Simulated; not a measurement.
Reactions of `BC([SiH3])=S`.

Computed with an electronic-structure code on PBE0-D4/def2-TZVP structures; ΔE is electronic, products minus reactants. CCSD(T)/CBS adds triple-zeta CCSD(T) − MP2 to the extrapolated MP2 energy (def2 sets, frozen cores). This one scheme is used for every species. Scalar relativity is left out up to krypton. One conformer a species, not always the lowest. Close contacts that the SMILES don't draw, and that count in the energies: S···B 2.10 Å in `BC([SiH3])=S`; S···B 2.17 Å in `BC=S`.

(1) Order these by ΔE at CCSD(T)/CBS, lowest first. (Estimate.)
A. `BC([SiH3])=S` + `NCCO` → `OCCN[SiH3]` + `BC=S`
B. `BC([SiH3])=S` + `C[NH][ZnH]` → `B[N](C)[ZnH]` + `[SiH3]C=S`
C. `BC([SiH3])=S` + `OB(O)Cl` → `OB(Cl)O[SiH3]` + `BC=S`
D. `BC([SiH3])=S` + `N[SiH](F)F` → `BN[SiH](F)F` + `[SiH3]C=S`
E. `BC([SiH3])=S` + `BNCC=C` → `BN(B)CC=C` + `[SiH3]C=S`
F. `BC([SiH3])=S` + `C=C([SiH3])S` → `BSC(=C)[SiH3]` + `[SiH3]C=S`

Largest T1 diagnostic: 0.021, for `BC=S`.

## Answers

(1) B (-1.23 eV), D (-0.91 eV), C (-0.77 eV), F (-0.65 eV), E (-0.56 eV), A (-0.31 eV).

Wall-clock times of runs on species here: PBE0-D4/def2-TZVP vibrational analysis (13 runs), 20 s to 4.9 min each. They ran on 2 to 4 threads of various AMD EPYC, Arm Neoverse and Intel Xeon processors (where recorded). Some shared hosts; development build.
